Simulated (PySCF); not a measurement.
Fill in the blanks.

C3H11O3PSi2.
SMILES with atom numbers: `[CH3:1][C@@H:2]([CH:3]=[O:4])[O:5][Si@@H:6]([PH2:7])[O:8][SiH3:9]` (hydrogens: H10, H11, H12 on C1; H13 on C2; H14 on C3; H15 on Si6; H16, H17 on P7; H18, H19, H20 on Si9)

```json
{"property": "point group of the GFN2-xTB geometry", "level": "GFN2-xTB", "value": "?"}
{"property": "rotational constants A, B, C of the GFN2-xTB geometry", "level": "GFN2-xTB", "value": "1.127, 0.769, 0.499 GHz"}
{"property": "dipole moment", "level": "PBE0/pcSseg-1", "value": "?"}
{"property": "HOMO energy", "level": "PBE0/pcSseg-1", "value": "?"}
{"property": "LUMO energy", "level": "PBE0/pcSseg-1", "value": "?"}
{"property": "13C chemical shifts (computed TMS as zero) by class", "level": "GIAO PBE0/pcSseg-1", "value": "?"}
{"property": "1H chemical shifts (computed TMS as zero) by class", "level": "GIAO PBE0/pcSseg-1", "value": "9.79 (H14), 6.48 (H15), 5.04 (H18/H19/H20), 4.84 (H13), 1.44 (H10/H11/H12), 0.78 (H16/H17) ppm"}
{"property": "isotropic shieldings of nuclei other than C and H, by class", "level": "GIAO PBE0/pcSseg-1", "value": "-313 (O4), 257 (O5), 284 (O8), 376 (Si6), 394 (Si9), 603 (P7) ppm"}
```

The electronic properties come from PySCF, for the isolated species, density fitting. One conformer (not necessarily the lowest) at the GFN2-xTB geometry, without solvent or vibrations. GFN2-xTB frequencies show an imaginary mode (22i cm⁻¹), so this geometry is no minimum at that level. NMR classes are plain means over equivalent atoms (diastereotopic ones count apart unless rotation or inversion swaps them), as if these changed places fast; in this geometry the members of some classes differ.

(1) What are the 13C chemical shifts (computed TMS as zero) by class?

(2) What is the HOMO energy?

(3) The dipole moment?

(4) What is the point group of the GFN2-xTB geometry?

(5) Give the LUMO energy.

Results:

(1) 209.3 (C3), 79.9 (C2), 19.4 (C1) ppm.

(2) -6.93 eV.

(3) 3.09 D.

(4) C1.

(5) -1.19 eV.

With B = h/(8π²I), that is 505.379 GHz u Å² over I, the principal moments of inertia are 448.5, 657.1 and 1012.2 u Å² (most abundant isotopes); the inertial defect Ic − Ia − Ib is -93.4 u Å² (zero for a rigid planar frame, negative otherwise). The dipole equals about 10.3 × 10⁻³⁰ C·m (1 D = 3.33564 × 10⁻³⁰ C·m). The rotational constants make it an asymmetric top with κ = (2B − A − C)/(A − C) = -0.14, nearer the prolate limit (−1).

For the NMR shielding job (PBE0/pcSseg-1), hardware: one thread of an Intel Xeon at 2.50 GHz, shared host. Cost: 3.1 min of wall time (with the writing of density and orbital grids), 1.1 GiB resident at most.
